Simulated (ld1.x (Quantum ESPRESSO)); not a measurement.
Po (Z = 84): excitation energies, all-electron against TM

ld1.x (Quantum ESPRESSO) 7.5 input, shortened:

```
&input
   title='Po', zed=84., rel=1, dft='PBESOL', iswitch=3,
   config='[Xe] 4f14 5d10 5f-2 6s1.75 6p4.25'
 /
 &inputp
   pseudotype=2, tm=.true., lloc=1,
   nlcc=.false.
 /
4
6S  1  0   1.75   0.00  1.60  1.60  0.0
5D  3  2  10.00   0.00  1.75  1.75  0.0
5F  4  3  -2.00   0.40  1.60  1.60  0.0
6P  2  1   4.25   0.00  1.80  1.80  0.0
 &test
   configts(1)='5d10 6s1.75 6p4.25'
 /
```

Energies are relative to the spin-unpolarised reference configuration 5d10 6s1.75 6p4.25; without spin polarisation the order of configurations can differ from experiment.

```json
{"valence configuration": "5d10 6s2 6p3", "charge": "+1", "ΔE all-electron (eV)": "6.406", "error AE − PS (meV)": "-2.9"}
{"valence configuration": "5d10 6s2 6p2", "charge": "+2", "ΔE all-electron (eV)": "23.456", "error AE − PS (meV)": "-7.1"}
{"valence configuration": "5d10 6s1 6p4", "charge": "+1", "ΔE all-electron (eV)": "18.597", "error AE − PS (meV)": "+3.0"}
{"valence configuration": "5d9 6s2 6p5", "charge": "0", "ΔE all-electron (eV)": "26.465", "error AE − PS (meV)": "-187"}
{"valence configuration": "5d10 6s2 6p3.5", "charge": "+0.5", "ΔE all-electron (eV)": "0.861", "error AE − PS (meV)": "-1.3"}
```

What are ΔE and the potential's error for 5d10 6s2 6p4?

ΔE = -2.841 eV all-electron; the error (AE − PS) is +0.5 meV.

What are ΔE and the potential's error for 5d10 6s0 6p6?

ΔE = 20.470 eV all-electron; the error (AE − PS) is +2.4 meV.

Levels in the configuration 5d10 6s1 6p4:

```
level  all-electron (eV)  pseudo (eV)
   5d            -43.385      -43.343
   6s            -26.101      -26.076
   6p            -13.764      -13.751
```

ld1.x printed “convergence not achieved” for 6 of the counted tests; their residual had stalled under 1e-8, short of the target of 1e-14.

Note: ghost state, extra bound levels that the all-electron valence spectrum of the same l lacks: s at -72.4 eV. A true bound ghost makes a file unfit for plane-wave use.

The run behind this took 5 s of wall time on one thread (processor not recorded).
